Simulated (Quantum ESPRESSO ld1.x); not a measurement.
Species: Th4+. Configuration: [Xe] 4f14 5d10 6p6 7p2 (not the ground configuration).

Calculated with ld1.x of Quantum ESPRESSO 7.5: Dirac Kohn-Sham, PBEsol, spin-unpolarised, spherical densities, point nucleus; open shells fill j = l - 1/2 first.

Energy parts (eV):
part                    energy
total                  -721736
kinetic                 875368
electron-nucleus      -1850842
Hartree                 266013
exchange-correlation    -12275

Orbitals (lengths in bohr, moments of r in powers of bohr; <r^-3> diverges for s and p1/2; r(90%) holds 90 % of the orbital's charge):
\begin{tabular}{lrrrrrrr}
orbital & occ. & eigenvalue (eV) & <r^2> & <r> & <r^-3> & r(90%) & small-component weight \\ \hline
1s1/2 & 2 & -109831 & 0.0002781 & 0.01409 & - & 0.0260 & 1.21e-01 \\
2s1/2 & 2 & -20383.3 & 0.004115 & 0.05843 & - & 0.0923 & 2.84e-02 \\
2p1/2 & 2 & -19639.6 & 0.002850 & 0.04746 & - & 0.0801 & 2.85e-02 \\
2p3/2 & 4 & -16206.5 & 0.004018 & 0.05742 & 32610 & 0.0933 & 2.43e-02 \\
3s1/2 & 2 & -5143.64 & 0.02662 & 0.1521 & - & 0.224 & 9.72e-03 \\
3p1/2 & 2 & -4806.70 & 0.02397 & 0.1430 & - & 0.216 & 9.67e-03 \\
3p3/2 & 4 & -4020.39 & 0.03014 & 0.1610 & 8009 & 0.241 & 8.43e-03 \\
3d3/2 & 4 & -3483.85 & 0.02268 & 0.1390 & 1422 & 0.216 & 8.33e-03 \\
3d5/2 & 6 & -3322.54 & 0.02433 & 0.1444 & 1108 & 0.223 & 8.01e-03 \\
4s1/2 & 2 & -1328.81 & 0.1242 & 0.3315 & - & 0.475 & 3.49e-03 \\
4p1/2 & 2 & -1178.29 & 0.1243 & 0.3303 & - & 0.479 & 3.39e-03 \\
4p3/2 & 4 & -975.492 & 0.1525 & 0.3664 & 2085 & 0.530 & 2.91e-03 \\
4d3/2 & 4 & -734.870 & 0.1530 & 0.3643 & 345.3 & 0.540 & 2.71e-03 \\
4d5/2 & 6 & -697.374 & 0.1621 & 0.3753 & 262.0 & 0.556 & 2.59e-03 \\
4f5/2 & 6 & -381.668 & 0.1587 & 0.3675 & 63.52 & 0.572 & 2.25e-03 \\
4f7/2 & 8 & -372.105 & 0.1634 & 0.3730 & 59.62 & 0.580 & 2.20e-03 \\
5s1/2 & 2 & -329.763 & 0.5431 & 0.6970 & - & 0.985 & 1.10e-03 \\
5p1/2 & 2 & -272.403 & 0.5939 & 0.7273 & - & 1.04 & 1.00e-03 \\
5p3/2 & 4 & -225.614 & 0.7277 & 0.8055 & 479.9 & 1.15 & 8.47e-04 \\
5d3/2 & 4 & -141.583 & 0.9314 & 0.9064 & 65.17 & 1.32 & 6.66e-04 \\
5d5/2 & 6 & -134.618 & 0.9876 & 0.9334 & 48.95 & 1.36 & 6.33e-04 \\
6s1/2 & 0 & -89.0829 & 2.433 & 1.480 & - & 2.08 & 2.96e-04 \\
6p1/2 & 2 & -71.2913 & 2.912 & 1.617 & - & 2.29 & 2.50e-04 \\
6p3/2 & 4 & -61.8000 & 3.549 & 1.785 & 97.55 & 2.52 & 2.10e-04 \\
6d3/2 & 0 & -38.8072 & 5.611 & 2.238 & 10.79 & 3.21 & 1.38e-04 \\
6d5/2 & 0 & -37.6525 & 5.909 & 2.297 & 8.177 & 3.29 & 1.32e-04 \\
7p1/2 & 2 & -28.3584 & 12.13 & 3.311 & - & 4.60 & 7.43e-05 \\
7p3/2 & 0 & -25.8921 & 14.10 & 3.571 & 26.21 & 4.95 & 6.62e-05 \\
\end{tabular}

The highest occupied level is 7p1/2 at -28.358 eV. The configuration is held as typed, so some empty levels lie below it. The density falls to 0.001 e/bohr^3 at r = 4.68 bohr.

Time and hardware: the calculation behind this took 0.95 s of wall time on one thread of Intel Xeon at 2.6 GHz. The host was shared with other jobs.
